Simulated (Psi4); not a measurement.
HF$_{2}$O, charge +1, singlet, at a GFN2-xTB geometry; WB97X/6-31G** (Psi4).

The Psi4 input:
```
memory 2 GB

molecule {
1 1
F    -0.02102198    1.09099780   -0.29497178
O     0.15918872    0.00284033    0.49466221
F    -0.05000597   -1.09574117   -0.27308818
H    -0.63425824    0.01996772    1.15524200
}

set {
  basis 6-31g**
  scf_type pk
  puream true
  d_convergence 1e-8
  dft_radial_points 99
  dft_spherical_points 590
}

energy('wb97x')
print_variables()
```

It wrote (shortened):

```
   => Loading Basis Set <=

    Name: 6-31G**
    Role: ORBITAL
    Keyword: BASIS

         ---------------------------------------------------------
                                   SCF
               by Justin Turney, Rob Parrish, Andy Simmonett
                          and Daniel G. A. Smith
                              RKS Reference
         ---------------------------------------------------------

  ==> Geometry <==

    Molecular point group: c1
    Full point group: C1

    Geometry (in Angstrom), charge = 1, multiplicity = 1:

       Center              X                  Y                   Z               Mass
    ------------   -----------------  -----------------  -----------------  -----------------
         F           -0.031159718663     1.091444379172    -0.263773876639    18.998403162730
         O            0.149050981337     0.003286909172     0.525860113361    15.994914619570
         F           -0.060143708663    -1.095294590828    -0.241890276639    18.998403162730
         H           -0.644395978663     0.020414299172     1.186439903361     1.007825032230

  Running in c1 symmetry.

  Rotational constants: A =      1.84754  B =      0.36507  C =      0.31322 [cm^-1]
  Rotational constants: A =  55387.74213  B =  10944.52241  C =   9390.15507 [MHz]
  Nuclear repulsion =   84.875850989675627

  Charge       = 1
  Multiplicity = 1
  Electrons    = 26
  Nalpha       = 13
  Nbeta        = 13

  ==> Algorithm <==

  SCF Algorithm Type is PK.
  DIIS enabled.
  MOM disabled.
  Fractional occupation disabled.
  Guess Type is SAD.
  Energy threshold   = 1.00e-06
  Density threshold  = 1.00e-08
  Integral threshold = 1.00e-12

  ==> Primary Basis <==

  Basis Set: 6-31G**
    Blend: 6-31G**
    Number of shells: 21
    Number of basis functions: 47
    Number of Cartesian functions: 50
    Spherical Harmonics?: true
    Max angular momentum: 2

  ==> DFT Potential <==

   => LibXC <=

    Version 7.1.2
    S. Lehtola, C. Steigemann, M. J. T. Oliveira, and M. A. L. Marques,  SoftwareX 7, 1–5 (2018) (10.1016/j.softx.2017.11.002)

   => Composite Functional: WB97X <=

    wB97X Hyb-GGA Exchange-Correlation Functional

    J.-D. Chai and M. Head-Gordon,  J. Chem. Phys. 128, 084106 (2008) (10.1063/1.2834918)

    Deriv               =              1
    GGA                 =           TRUE
    Meta                =          FALSE

    Exchange Hybrid     =           TRUE
    MP2 Hybrid          =          FALSE

   => Exchange-Correlation Functionals <=

    1.0000   wB97X range-separated functional

   => Exact (HF) Exchange <=

    0.8423            HF,LR [omega = 0.3000]
    0.1577               HF

   => LibXC Density Thresholds  <==

    XC_HYB_GGA_XC_WB97X:  1.00E-14

   => Molecular Quadrature <=

    Radial Scheme          =       TREUTLER
    Pruning Scheme         =           NONE
    Nuclear Scheme         =       TREUTLER

    Blocking Scheme        =         OCTREE
    BS radius alpha        =              1
    Pruning alpha          =              1
    Radial Points          =             99
    Spherical Points       =            590
    Total Points           =         224784
    Total Blocks           =           1693
    Max Points             =            256
    Max Functions          =             46
    Weights Tolerance      =       1.00E-15

  ==> Integral Setup <==

  Using in-core PK algorithm.
   Calculation information:
      Number of atoms:                   4
      Number of AO shells:              21
      Number of primitives:             50
      Number of atomic orbitals:        50
      Number of basis functions:        47

      Integral cutoff                 1.00e-12
      Number of threads:                 1

  Performing in-core PK
  Using 1910268 doubles for integral storage.
  We computed 26382 shell quartets total.
  Whereas there are 26796 unique shell quartets.

  Computing range-separated integrals for PK
  We computed 26382 wK shell quartets total.
  Whereas there are 26796 wK unique shell quartets.

  ==> DiskJK: Disk-Based J/K Matrices <==

    J tasked:                  Yes
    K tasked:                  Yes
    wK tasked:                 Yes
    Omega:               3.000E-01
    Schwarz Cutoff:          1E-12

  Minimum eigenvalue in the overlap matrix is 1.3822283045E-02.
  Reciprocal condition number of the overlap matrix is 3.9692162626E-03.
    Using symmetric orthogonalization.

  ==> Pre-Iterations <==

  SCF Guess: Superposition of Atomic Densities via on-the-fly atomic UHF (no occupation information).

   -------------------------
    Irrep   Nso     Nmo
   -------------------------
     A         47      47
   -------------------------
    Total      47      47
   -------------------------

  ==> Iterations <==

                        Total Energy        Delta E     RMS |[F,P]|

   @RKS iter SAD:  -274.90224526688343   -2.74902e+02   0.00000e+00
   @RKS iter   1:  -274.62619075740668    2.76055e-01   1.26676e-02 ADIIS/DIIS
   @RKS iter   2:  -274.57484985525656    5.13409e-02   1.65228e-02 ADIIS/DIIS
   @RKS iter   3:  -274.76715536706467   -1.92306e-01   1.94139e-03 ADIIS/DIIS
   @RKS iter   4:  -274.76963935369952   -2.48399e-03   4.32661e-04 ADIIS/DIIS
   @RKS iter   5:  -274.76978224309977   -1.42889e-04   7.90133e-05 DIIS
   @RKS iter   6:  -274.76979124477640   -9.00168e-06   1.46173e-05 DIIS
   @RKS iter   7:  -274.76979221795943   -9.73183e-07   4.08717e-06 DIIS
   @RKS iter   8:  -274.76979230563029   -8.76709e-08   6.85828e-07 DIIS
   @RKS iter   9:  -274.76979230764942   -2.01914e-09   1.41911e-07 DIIS
   @RKS iter  10:  -274.76979230771724   -6.78142e-11   3.69249e-08 DIIS
   @RKS iter  11:  -274.76979230772434   -7.10543e-12   9.49503e-09 DIIS
  Energy and wave function converged.

  ==> Post-Iterations <==

   Electrons on quadrature grid:
      Ntotal   =   25.9999999996 ; deviation = -4.399e-10

    Orbital Energies [Eh]
    ---------------------

    Doubly Occupied:

[...]
      13A     -0.824373

    Virtual:

[...]
      47A      3.064968

    Final Occupation by Irrep:
              A
    DOCC [    13 ]
    NA   [    13 ]
    NB   [    13 ]

  @RKS Final Energy:  -274.76979230772434

   => Energetics <=

    Nuclear Repulsion Energy =             84.8758509896756266
    One-Electron Energy =                -540.9235906236606297
    Two-Electron Energy =                 202.5811590895242205
    DFT Exchange-Correlation Energy =     -21.3032117632635654
    Empirical Dispersion Energy =           0.0000000000000000
    VV10 Nonlocal Energy =                  0.0000000000000000
    Total Energy =                       -274.7697923077243445

Computation Completed

Properties will be evaluated at   0.000000,   0.000000,   0.000000 [a0]

Properties computed using the SCF density matrix

 Multipole Moments:

 ------------------------------------------------------------------------------------
     Multipole            Electronic (a.u.)      Nuclear  (a.u.)        Total (a.u.)
 ------------------------------------------------------------------------------------

 L = 1.  Multiply by 2.5417464519 to convert [e a0] to [Debye]
 Dipole X            :         -0.1038149           -0.5172539           -0.6210688
 Dipole Y            :         -0.0031762            0.0227857            0.0196095
 Dipole Z            :         -0.4548870            1.5917984            1.1369114
 Magnitude           :                                                    1.2956383

 ------------------------------------------------------------------------------------

  Variable Map:
  ----------------------------------------------------------------------------
[...]
  Array Variable Map:
  ----------------------------------------------------------------------------
[...]
[...]
```
